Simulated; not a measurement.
`C[SiH2][AlH][OH]` → `[CH3][AlH][OH]` + `[SiH2]` at 500 K and 1 bar (silylene formation by 1,1-elimination).

Program: an electronic-structure code. Geometries: PBE0-D4/def2-TZVP. ΔE: electronic, gas phase. CCSD(T)/CBS is the MP2 limit (def2-TZVPP, def2-QZVPP) plus CCSD(T) − MP2 in def2-TZVPP, frozen cores. This one scheme is used for every species. One conformer a species, not always the lowest.

```
           species  CCSD(T)/CBS energy (Eh)  H − E (kJ/mol)  S (J/(mol·K))
`C[SiH2][AlH][OH]`               -648.58826           246.2          436.7
  `[CH3][AlH][OH]`               -358.31021           183.4          355.5
          `[SiH2]`               -290.19011            48.0          226.5
```

H − E and S are ideal-gas, rigid-rotor, harmonic terms from PBE0-D4/def2-TZVP, for one conformer and one mirror image of each species. 1 Eh = 2625.50 kJ/mol, R = 8.31446 J/(mol·K).

Problem. By hand: ΔE, ΔH, ΔS and ΔG.

Solution. ΔE = (-358.31021) + (-290.19011) − (-648.58826) = 0.08794 Eh = 230.9 kJ/mol. Δ(H − E) = 183.4 + 48.0 − 246.2 = -14.8, so ΔH = 216.1 kJ/mol. ΔS = 355.5 + 226.5 − 436.7 = 145.3 J/(mol·K). ΔG = 216.1 − 500 × (145.3)/1000 = 143.4 kJ/mol.

Problem. By hand: the equilibrium constant, and the temperature at which ΔG would vanish if ΔH and ΔS stayed fixed.

Solution. log₁₀ K = −ΔG/(RT ln 10) = -15.0. ΔG = 0 at ΔH/ΔS = 1487 K.

The number of gas molecules changes by +1, which sets the sign of ΔS. A doubt of 5 kJ/mol in ΔE shifts log₁₀ K by 0.5 here. Other conformers and mirror images would add mixing entropy, several J/(mol·K) or more a flexible species. Modes under 60 cm⁻¹, often nearly free rotors, make the harmonic entropy too high. These are equilibria of isolated gas molecules and say nothing of rates. Largest T1 diagnostic: 0.014 (customary marks: 0.02 for closed shells, 0.045 for open ones).

Wall times of runs on species here (3 to 11 atoms): CCSD(T)/def2-QZVPP single point, 2.1 s; PBE0-D4/def2-TZVPP single point (3 runs), 0.25 to 3.4 s each; PBE0-D4/def2-TZVP relaxation (3 runs), 1.3 to 29 s each; MP2/def2-QZVPP single point (2 runs), 18 to 22 s each; CCSD(T)/def2-TZVPP single point (3 runs), 0.35 s to 3.8 min each; PBE0-D4/def2-TZVP vibrational analysis (3 runs), 0.9 s to 2.4 min each. They ran on 2 threads of Intel Xeon Platinum 8488C (where recorded). Some hosts were shared with other jobs. The program was a development build.
